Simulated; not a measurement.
Reaction (cleavage of the Si–Si bond): `[SiH3][SiH]1CSS1` + `N=C[O][AlH2]` → `[AlH2][O]/C=N\[SiH3]` + `C1[SiH2]SS1`

Isolated molecules relaxed with PBE0-D4/def2-TZVP; ΔE leaves out vibrations. CCSD(T)/CBS adds triple-zeta CCSD(T) − MP2 to the extrapolated MP2 energy (def2 sets, frozen cores). DFT in def2-TZVPP. B3LYP here is the variant with VWN-RPA as its local correlation; programs differ in this. Each species was taken in one conformer, which may not be the lowest. Close contacts that the SMILES don't draw, and that count in the energies: S···Si 2.66 Å in `[SiH3][SiH]1CSS1`; S···Si 2.66 Å in `C1[SiH2]SS1`.

`[SiH3][SiH]1CSS1`:

Cartesian coordinates in Å:
```
Si -0.733 0.028 -1.727
Si 0.707 0.468 0.063
C -0.063 0.058 1.731
S 0.467 -1.686 1.604
S 2.094 -1.152 0.362
H 0.034 0.145 -2.996
H -1.294 -1.341 -1.607
H -1.848 1.016 -1.752
H 1.374 1.795 -0.071
H 0.411 0.546 2.585
H -1.148 0.122 1.808
```

`N=C[O][AlH2]`:

Z-matrix (Å, degrees):
```
C
O 1 1.340
N 1 1.258 2 128.6
H 1 1.091 2 112.1 3 178.7
Al 2 1.708 1 137.3 3 39.8
H 3 1.021 1 111.9 2 -0.8
H 5 1.578 2 118.5 1 5.2
H 5 1.572 2 114.8 1 -175.4
```

`[AlH2][O]/C=N\[SiH3]`:

```xyz
11

Al   -1.714   -1.626    1.019
O    -0.547   -0.576    0.323
C     0.592   -0.782   -0.358
N     1.341    0.117   -0.802
Si    1.027    1.818   -0.606
H    -2.915   -0.909    1.735
H    -1.476   -3.180    0.876
H     0.834   -1.843   -0.507
H     0.982    2.205    0.831
H     2.132    2.560   -1.261
H    -0.256    2.215   -1.249
```

`C1[SiH2]SS1`:

Z-matrix (Å, degrees):
```
Si
S 1 2.141
S 1 2.656 2 51.1
C 1 1.875 2 89.4 3 -22.4
H 1 1.485 2 112.7 3 89.7
H 1 1.486 2 114.0 3 -144.0
H 4 1.090 1 116.7 2 139.5
H 4 1.091 1 115.1 2 -88.3
```

Is it downhill or uphill in electronic energy at CCSD(T)/CBS, and by how much? (Best estimate.)

The calculation gave: Downhill: ΔE = -0.41 eV.

What do these levels give: PBE0-D4, B3LYP-D4, ωB97X-V, PBE, HF/def2-TZVPP, CCSD/CBS(def2)? (Estimate.)

The calculation gave: PBE0-D4 -0.29, B3LYP-D4 -0.42, ωB97X-V -0.42, PBE -0.27, HF/def2-TZVPP -0.63, CCSD/CBS(def2) -0.44 eV.

Largest T1 diagnostic among the species: 0.015.

From PBE to PBE0 (25 % exact exchange), in def2-TZVPP and without D4, ΔE moves by −0.05 eV. The D4 term adds +0.05 eV with B3LYP and +0.03 eV with PBE0; it sums over pairs of atoms, weighted by their polarisabilities, and B3LYP, whose exchange is more repulsive, gets the larger term.

Wall-clock times of runs on species here (8 to 11 atoms): PBE0-D4/def2-TZVPP single point (4 runs), 2.8 to 5.5 s each on 2 to 4 threads; B3LYP-D4/def2-TZVPP single point (4 runs), 3.8 to 8.5 s each on 2 to 4 threads; wB97X-V/def2-TZVPP single point (4 runs), 8.5 to 14 s each on 2 to 4 threads; PBE0-D4/def2-TZVP relaxation (4 runs), 36 s to 1.9 min each on 2 to 4 threads; PBE0-D4/def2-TZVP vibrational analysis (2 runs), 99 s to 2.4 min each on 2 threads; CCSD(T)/def2-TZVPP single point (4 runs), 52 s to 3.8 min each on 2 to 4 threads. They ran on Arm Neoverse N1 or Arm Neoverse V1. The hosts were shared, and the program was a development build.
